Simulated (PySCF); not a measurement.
Structure problem from calculated spectra and properties.

Formula: C4H11Sb.

| Property | Result |
| --- | --- |
| Rotational structure | rotational constants A, B, C: 3.618, 1.900, 1.686 GHz [PBE0-D3(BJ)/def2-SVP] |
| Dipole | 0.69 D [wB97X-D/def2-SVPD] |
| UV, strongest line | among the 10 lowest singlet transitions: S4 at 6.99 eV (177 nm, f = 0.199) [TDDFT wB97X-D/def2-SVPD] |
| 1H NMR | chemical shifts (computed TMS as zero) by class: 1.24 (3 H), 1.07 (2 H), 0.55 (6 H) ppm [GIAO PBE0/pcSseg-1 (def2-TZVP on Sb)] |
| UV, first state | lowest singlet excitation: 5.68 eV (218 nm, f = 0.138) [TDDFT wB97X-D/def2-SVPD] |
| Triplet | lowest triplet excitation (Tamm–Dancoff): 4.77 eV [TDA wB97X-D/def2-SVPD] |
| Valence photoelectron | vertical ionisation energy: 8.32 eV [ΔSCF wB97X-D/def2-SVPD] |
| 13C NMR | chemical shifts (computed TMS as zero) by class: 23.4 (1 C), 13.3 (1 C), 6.2 (2 C) ppm [GIAO PBE0/pcSseg-1 (def2-TZVP on Sb)] |
| Polarisability | 97.0 au [wB97X-D/def2-SVPD] |

Electronic properties: PySCF, gas phase, density fitting. Levels stand in brackets. Geometry: PBE0-D3(BJ)/def2-SVP, one conformer, isolated molecule. Atoms past krypton carry effective core potentials; spin–orbit coupling is left out. NMR classes are plain means over equivalent atoms (diastereotopic ones count apart unless rotation or inversion swaps them), as if these changed places fast.

Task: What is the compound? Reason from the data.

Result: 4 carbons fall into 3 classes; from least to most shielded: carbon bonded to C, Sb and 2 H (23.4 ppm), carbon bonded to C and 3 H (13.3 ppm), carbon bonded to Sb and 3 H (6.2 ppm, 2 C). Hydrogen classes from least to most shielded: 3 H on a carbon bonded to C and 3 H (1.24 ppm), 2 H on a carbon bonded to C, Sb and 2 H (1.07 ppm), 6 H on 2 like atoms (carbon bonded to Sb and 3 H) (0.55 ppm). The optimised geometry has point group C1 and is an asymmetric top. Structure: SbMe2Et, `C[CH2][Sb]([CH3])[CH3]`. Computed isomers that give other values at the same levels: `[H][Sb]([H])[C](C)(C)C` (rotational constant A: 4.334 GHz; this holds for the one conformer computed). The assignments are read from this structure; whether some other isomer fits the data as well wasn't checked. NMR values of atoms bound to Sb lack the spin–orbit term that these neighbours bring.

Wall time of the runs with 16 atoms in the input: PBE0/pcSseg-1 Sb:def2-TZVP NMR shielding, 26 s; PBE0-D3(BJ)/def2-SVP geometry optimisation (2 runs), 54 to 55 s each; TDDFT wB97X-D/def2-SVPD, 69 s. They ran on one thread of Arm Neoverse V1 or Arm Neoverse V2. The times give a sense of scale, and aren't a controlled comparison. The hosts were shared with other jobs.
